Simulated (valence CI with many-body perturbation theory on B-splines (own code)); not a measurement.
# Rf²¹⁺: calculated level list

Level of theory: valence CI with perturbative core correlation (CI+MBPT): five valence electrons over a frozen Dirac-Fock core [Xe] 4f14 5d10, a basis of 7 s, 7 p, 7 d, 7 f, 4 g, 2 h functions for each j, with the one-electron correlation potential Σ1 (screened to all orders), the two-electron term Σ2, the three-electron term Σ3, Breit, model QED; selected single and double excitations, second order for the rest, scaled by the run's own slope (own B-spline code, finite nucleus).

No measured spectrum was set against this ion. As an estimate, terms of the open shell hold to a few per cent of their energy, and close levels can change places. Among the levels kept, up to 1100 cm⁻¹ of a level comes from second order outside the variational space, and about a tenth of that is noise between levels of different J, which matters for small intervals. The start configuration was taken from a lighter ion of the sequence.

Levels 46 to 90 of 206, with energies above the lowest level, (5f5/2^3 6s^2) J=9/2. "Leading %" is the weight of the configuration and term that name the level; weights of strongly mixed levels are sums over their largest components and can fall short. In the jj column 3d3/2^4 stands for four electrons in 3d with j = 3/2.

```
No.  Configuration  Term     J  E (eV)  Leading %                     Leading jj       g     Second component
 46         5f4.6s    6I   9/2  20.587         31        5f5/2^3 5f7/2 6s (54 %)   0.980       15 % 5f4.6s 2H
 47         5f4.6s    6F   1/2  20.774         74        5f5/2^3 5f7/2 6s (91 %)  -0.465       24 % 5f4.6s 4D
 48     5f2.6s2.6p   4G°   5/2  20.945         51      5f5/2^2 6s^2 6p1/2 (90 %)   0.746  33 % 5f2.6s2.6p 2F°
 49     5f2.6s2.6p   2G°   7/2  21.013         35      5f5/2^2 6s^2 6p1/2 (90 %)   0.868  34 % 5f2.6s2.6p 4H°
 50         5f4.6s    6I  13/2  21.187         62        5f5/2^3 5f7/2 6s (61 %)   1.096       21 % 5f4.6s 4K
 51         5f4.6s    4G   7/2  21.280         29        5f5/2^3 5f7/2 6s (78 %)   1.002       16 % 5f4.6s 6F
 52         5f4.6s    6F   3/2  21.366         41        5f5/2^3 5f7/2 6s (88 %)   0.691       31 % 5f4.6s 6G
 53        5f3.6s2   2F°   5/2  21.625         88      5f5/2 5f7/2^2 6s^2 (66 %)   0.876                     
 54         5f4.6s    6G   5/2  21.707         46        5f5/2^3 5f7/2 6s (91 %)   0.907       22 % 5f4.6s 4G
 55        5f3.6s2   2F°   7/2  21.916         66            5f7/2^3 6s^2 (69 %)   1.092     18 % 5f3.6s2 2G°
 56         5f4.6s    6I  15/2  22.059         35        5f5/2^3 5f7/2 6s (71 %)   1.110       33 % 5f4.6s 4K
 57         5f4.6s    6F   7/2  22.114         40        5f5/2^3 5f7/2 6s (83 %)   1.272       21 % 5f4.6s 6G
 58     5f2.6s2.6p   2D°   3/2  22.219         43      5f5/2^2 6s^2 6p1/2 (91 %)   0.769  34 % 5f2.6s2.6p 4F°
 59         5f4.6s    4I   9/2  22.346         45        5f5/2^3 5f7/2 6s (93 %)   1.002       13 % 5f4.6s 6F
 60         5f4.6s    6S   5/2  22.363         38        5f5/2^3 5f7/2 6s (80 %)   1.598       27 % 5f4.6s 4P
 61         5f4.6s    4K  11/2  22.622         50        5f5/2^3 5f7/2 6s (88 %)   0.905       26 % 5f4.6s 4I
 62         5f4.6s    4K  17/2  22.821         34        5f5/2^3 5f7/2 6s (74 %)   1.137       22 % 5f4.6s 6I
 63         5f4.6s    6D   1/2  23.177         48              5f5/2^4 6s (74 %)   2.813       40 % 5f4.6s 4P
 64         5f4.6s    4L  13/2  23.237         47        5f5/2^3 5f7/2 6s (78 %)   0.919       14 % 5f4.6s 4K
 65         5f4.6s    2G   7/2  23.416         28        5f5/2^3 5f7/2 6s (68 %)   0.947       24 % 5f4.6s 6G
 66         5f4.6s    4M  15/2  23.602         42        5f5/2^3 5f7/2 6s (86 %)   0.946       20 % 5f4.6s 2L
 67         5f4.6s    4G  11/2  23.682         27        5f5/2^3 5f7/2 6s (63 %)   1.205       22 % 5f4.6s 6F
 68         5f4.6s    4F   3/2  23.685         34        5f5/2^3 5f7/2 6s (82 %)   0.582       33 % 5f4.6s 2D
 69         5f4.6s    4G   5/2  23.839         45        5f5/2^3 5f7/2 6s (83 %)   0.880       14 % 5f4.6s 4F
 70         5f4.6s    2F   5/2  24.102         27        5f5/2^3 5f7/2 6s (65 %)   1.031       20 % 5f4.6s 4G
 71         5f4.6s    6F   9/2  24.121         39        5f5/2^3 5f7/2 6s (48 %)   1.307       27 % 5f4.6s 6G
 72     5f2.6s2.6p   4I°  11/2  24.231         51  5f5/2 5f7/2 6s^2 6p1/2 (98 %)   0.999  18 % 5f2.6s2.6p 2I°
 73     5f2.6s2.6p   4H°   9/2  24.298         28  5f5/2 5f7/2 6s^2 6p1/2 (99 %)   1.037  20 % 5f2.6s2.6p 4G°
 74         5f4.6s    4F   3/2  24.394         19        5f5/2^3 5f7/2 6s (84 %)   1.249       18 % 5f4.6s 4P
 75         5f4.6s    4I   9/2  24.702         31        5f5/2^3 5f7/2 6s (86 %)   0.987       14 % 5f4.6s 2H
 76     5f2.6s2.6p   4G°   7/2  24.703         36  5f5/2 5f7/2 6s^2 6p1/2 (98 %)   1.039  18 % 5f2.6s2.6p 4F°
 77         5f4.6s    2K  13/2  25.106         33      5f5/2^2 5f7/2^2 6s (45 %)   1.027       21 % 5f4.6s 4K
 78     5f2.6s2.6p   4F°   5/2  25.167         35  5f5/2 5f7/2 6s^2 6p1/2 (97 %)   1.116  23 % 5f2.6s2.6p 4D°
 79         5f4.6s    6I  15/2  25.315         37      5f5/2^2 5f7/2^2 6s (47 %)   1.077       29 % 5f4.6s 4L
 80         5f4.6s    6D   3/2  25.361         63        5f5/2^3 5f7/2 6s (81 %)   1.747       23 % 5f4.6s 4P
 81         5f4.6s    4I  11/2  25.468         31      5f5/2^2 5f7/2^2 6s (66 %)   1.055       15 % 5f4.6s 4K
 82     5f2.6s2.6p   4D°   1/2  25.624         44      5f5/2^2 6s^2 6p1/2 (92 %)   0.696  35 % 5f2.6s2.6p 2P°
 83         5f4.6s    6I  17/2  25.676         38      5f5/2^2 5f7/2^2 6s (61 %)   1.115       33 % 5f4.6s 4M
 84         5f4.6s    6G  11/2  25.831         35      5f5/2^2 5f7/2^2 6s (57 %)   1.228       20 % 5f4.6s 6F
 85         5f4.6s    6G   9/2  25.848         27        5f5/2^3 5f7/2 6s (54 %)   1.199       17 % 5f4.6s 4F
 86     5f2.6s2.6p   2H°   9/2  25.865         30  5f5/2 5f7/2 6s^2 6p1/2 (98 %)   1.049  13 % 5f2.6s2.6p 4G°
 87         5f4.6s    4F   7/2  25.944         20        5f5/2^3 5f7/2 6s (56 %)   1.182       17 % 5f4.6s 4D
 88         5f4.6s    6D   5/2  26.012         46      5f5/2^2 5f7/2^2 6s (53 %)   1.455       11 % 5f4.6s 6S
 89         5f4.6s    6D   7/2  26.024         21        5f5/2^3 5f7/2 6s (72 %)   1.136       17 % 5f4.6s 4F
 90         5f4.6s    4H   9/2  26.186         27      5f5/2^2 5f7/2^2 6s (71 %)   1.135       15 % 5f4.6s 6F
```

Where two levels of one J and parity lie close, their mixing, g and order are uncertain.

Cost: the calculation behind this took 29 min of wall time on one thread of Intel Xeon at 2.3 GHz. The host was shared with other jobs.
